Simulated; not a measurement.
## Energy profile

The step: C₂H₇BO ([CH3][BH][O][CH3]) → C₂H₅BO ([CH3][B]1[CH2][O]1) + H₂; bonds formed: B1–C4, H2–H5; bonds broken: B1–H2, C4–H5 (atoms numbered as in the saddle structure below).

```
atom    x (Å)    y (Å)    z (Å)
  B1  -0.2810   0.1235  -0.2751
  H2  -0.2439   0.2018  -1.5970
  O3  -0.7631   1.3538   0.2552
  C4   0.6291   1.2911   0.3493
  H5   0.6059   0.4349  -1.1676
  C6  -0.4954  -1.3518   0.2198
  H7   1.1628   2.0839  -0.1755
  H8   1.0393   1.0354   1.3255
  H9   0.2123  -2.0503  -0.2352
 H10  -1.5023  -1.7145  -0.0029
 H11  -0.3639  -1.4080   1.3038
```

Electronic energies by CCSD(T) at an estimated basis limit (MP2 extrapolated from triple and quadruple zeta, plus CCSD(T) − MP2 in triple zeta), on PBE0-D4/def2-TZVP structures; C$_{2}$H$_{7}$BO, closed shell; no counterpoise correction. Basis: def2-TZVPP and def2-QZVPP; cores frozen in the correlated methods. Extrapolation: Hartree–Fock as exp(−7.88 √X), correlation as X^−2.97.

**Question.** Give the profile in kcal/mol, counted from the start structure. (To be estimated.)

**Answer.** By the calculation:
```json
{"point": "start structure", "kcal/mol": "0.00"}
{"point": "saddle", "kcal/mol": "65.38"}
{"point": "end structure", "kcal/mol": "41.10"}
{"point": "separated: C$_{2}$H$_{5}$BO (linked as [CH3][B]1[CH2][O]1; B1, O3, C4, C6, H7, H8, H9, H10, H11; singlet) + H$_{2}$ (H2, H5; singlet)", "kcal/mol": "41.93"}
```

T1 diagnostic: at most 0.015.

For scale, one of the runs: CCSD(T)/def2-TZVPP, 222 basis functions, launched by `dft run in.yaml --threads 4 --pin off --events-out ev --progress --plain --max-ram 9574MiB`. Hardware: 4 CPU threads of an Intel Xeon, shared host. Wall time 88 s; peak host memory 3.7 GiB.
